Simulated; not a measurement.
Values are calculated unless marked as measured or tabulated.
Species: the astatine ion At0.75+. Configuration: [Hg] 6p(up 2.75, down 1.5) (fractional occupations, a model configuration).

Level of theory: scalar-relativistic Kohn-Sham, PBE, spin-polarised, spherical densities, point nucleus (a radial shooting solver on a logarithmic mesh with Libxc functionals).

Energy parts (hartree):
| part | energy |
|---|---|
| total | -22867.6737 |
| kinetic | 26144.0097 |
| electron-nucleus | -57298.7563 |
| Hartree | 8698.0092 |
| exchange-correlation | -410.9363 |

Orbitals (lengths in bohr, moments of r in powers of bohr):
\begin{tabular}{lrrr}
orbital & occ. & eigenvalue (hartree) & <r^2> \\ \hline
1s up & 1 & -3526.153 & 0.0003248 \\
1s down & 1 & -3526.152 & 0.0003248 \\
2s up & 1 & -639.4438 & 0.004905 \\
2s down & 1 & -639.4434 & 0.004905 \\
2p up & 3 & -543.6734 & 0.004237 \\
2p down & 3 & -543.6728 & 0.004237 \\
3s up & 1 & -156.2008 & 0.03148 \\
3s down & 1 & -156.2003 & 0.03148 \\
3p up & 3 & -129.0410 & 0.03294 \\
3p down & 3 & -129.0404 & 0.03294 \\
3d up & 5 & -102.6631 & 0.02731 \\
3d down & 5 & -102.6626 & 0.02731 \\
4s up & 1 & -36.97687 & 0.1488 \\
4s down & 1 & -36.97600 & 0.1488 \\
4p up & 3 & -28.08575 & 0.1713 \\
4p down & 3 & -28.08483 & 0.1713 \\
4d up & 5 & -18.20282 & 0.1903 \\
4d down & 5 & -18.20177 & 0.1903 \\
4f up & 7 & -7.39133 & 0.2071 \\
4f down & 7 & -7.39015 & 0.2071 \\
5s up & 1 & -7.09865 & 0.6956 \\
5s down & 1 & -7.09613 & 0.6956 \\
5p up & 3 & -4.53715 & 0.9013 \\
5p down & 3 & -4.53473 & 0.9006 \\
5d up & 5 & -1.70051 & 1.448 \\
5d down & 5 & -1.69507 & 1.438 \\
6s up & 1 & -0.95457 & 4.197 \\
6s down & 1 & -0.92807 & 4.169 \\
6p up & 2.75 & -0.47054 & 7.112 \\
6p down & 1.5 & -0.44037 & 7.234 \\
\end{tabular}

The highest occupied level is 6p down at -11.983 eV. Summed over all electrons, <r^2> = 66.70 bohr^2, which gives a Langevin (diamagnetic) susceptibility term of -52.8 x 10^-6 cm^3/mol. Spin moment in Bohr magnetons: 1.25.

The calculation behind this took 0.43 s on one thread (processor not recorded).
